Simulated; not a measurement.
Question: The plutonium ion Pu11+ is in [Hg] 6p(1/2: 2, 3/2: 1). Method: Dirac Kohn-Sham, PBE, spin-unpolarised, spherical densities, finite nucleus; Fermi nuclear charge, rms radius of each element as measured or else 0.836 A^(1/3) + 0.57 fm; computed with a radial shooting solver on a logarithmic mesh with Libxc functionals. Sub-shells are occupied by j as written (lower j first in brackets). One electron is removed from 6p1/2, 6p3/2, 5d5/2, 6s1/2 in turn, with full relaxation. Which removal costs least, and what does each cost?

Answer: 6p3/2 169.23 eV; 6p1/2 187.06 eV; 6s1/2 211.11 eV; 5d5/2 287.06 eV. The 6p3/2 electron leaves first.

Timing: 5 timed runs behind this took 0.13 to 0.14 s of wall time each (median 0.14 s), on one thread (processor not recorded).
